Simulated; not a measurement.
Task: These are the eigenvalues of the occupied orbitals of an atom or ion with whole-number occupations (hartree). All-electron calculation, scalar-relativistic Kohn-Sham, r2SCAN, spin-polarised, spherical densities, finite nucleus; meta-GGA in the generalised Kohn-Sham scheme; Fermi nuclear charge, rms radius of each element as measured or else 0.836 A^(1/3) + 0.57 fm. Program: a radial shooting solver on a logarithmic mesh with Libxc functionals.

| orbital | eigenvalue |
|---|---|
| 1s up | -6728.859 |
| 1s down | -6728.859 |
| 2s up | -1358.983 |
| 2s down | -1358.981 |
| 2p up | -1034.296 |
| 2p down | -1034.295 |
| 3s up | -362.8504 |
| 3s down | -362.8499 |
| 3p up | -275.7938 |
| 3p down | -275.7931 |
| 3d up | -220.6863 |
| 3d down | -220.6851 |
| 4s up | -102.6745 |
| 4s down | -102.6728 |
| 4p up | -74.43122 |
| 4p down | -74.42982 |
| 4d up | -53.35853 |
| 4d down | -53.35678 |
| 4f up | -33.52139 |
| 4f down | -33.51966 |
| 5s up | -25.95768 |
| 5s down | -25.95379 |
| 5p up | -16.68904 |
| 5p down | -16.68562 |
| 5d up | -9.07937 |
| 5d down | -9.07581 |
| 6s up | -4.40142 |
| 6s down | -4.39226 |
| 5f up | -2.07749 |
| 5f down | -2.07183 |
| 6p up | -1.99036 |
| 6p down | -1.96932 |
| 7s up | -0.32656 |
| 6d up | -0.23412 |
| 6d down | -0.18910 |

Which element is it, and in what charge state? The configuration may be excited. Open shells, if any, are filled with parallel spins first.

Result: Z = 110, darmstadtium, charge 0: Ds in [Rn] 5f14 6d9 7s1. The list shows which subshells hold electrons but not how many an open one holds; the 1s level, -6728.9 hartree, gives Z - s = 116.0 by -(Z - s)^2/2, which with screening and relativity narrows Z to a few neighbours, and the depths of the outer levels then fix element, charge and occupations together.

Timing: the run behind this took 0.32 s (wall time) on one thread (processor not recorded).
